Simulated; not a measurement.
Correlation energies from several functionals, in hartree. Species: O4+ [He] 2s2; Tc [Kr] 4d5 5s2; Hg2+ [Xe] 4f14 5d10; In46+ [He] 2s1. All-electron calculation, non-relativistic Kohn-Sham, r2SCAN, spin-polarised, spherical densities, point nucleus; meta-GGA in the generalised Kohn-Sham scheme. Program: a radial shooting solver on a logarithmic mesh with Libxc functionals. Every spin shell is full or empty, so the densities are truly spherical. Functionals are evaluated on that one density, not self-consistently.

| functional | O4+ | Tc | Hg2+ | In46+ |
|---|---|---|---|---|
| PW92 | -0.30769 | -3.9358 | -8.2446 | -0.36331 |
| VWN5 | -0.30911 | -3.9538 | -8.2784 | -0.36400 |
| PZ | -0.30713 | -3.9280 | -8.2510 | -0.36390 |
| Wigner | -0.20650 | -2.1779 | -4.2441 | -0.11959 |
| Chachiyo | -0.30176 | -3.8766 | -8.1552 | -0.36052 |
| PBEsol | -0.12511 | -2.4438 | -5.4341 | -0.078005 |
| P86 | -0.12171 | -2.4445 | -5.4520 | -0.26765 |
| PW91 | -0.11725 | -2.3255 | -5.2139 | -0.092264 |
| AM05 | -0.27006 | -3.6534 | -7.7733 | -0.31818 |
| OP (B88) | -0.13406 | -2.0015 | -4.2150 | -0.091209 |
| TPSS | -0.10304 | -2.1480 | -4.8590 | -0.057367 |
| SCAN | -0.10253 | -2.1577 | -4.8749 | -0.063004 |
| r2SCAN | -0.10285 | -2.1743 | -4.8878 | -0.063148 |
| B95 | -0.13231 | -2.5943 | -6.0286 | -0.12893 |
| Tao-Mo | -0.079463 | -2.0637 | -4.7536 | -0.041720 |

Timing: 4 timed runs behind this took 0.05 to 0.23 s of wall time each, on one thread (processor not recorded).
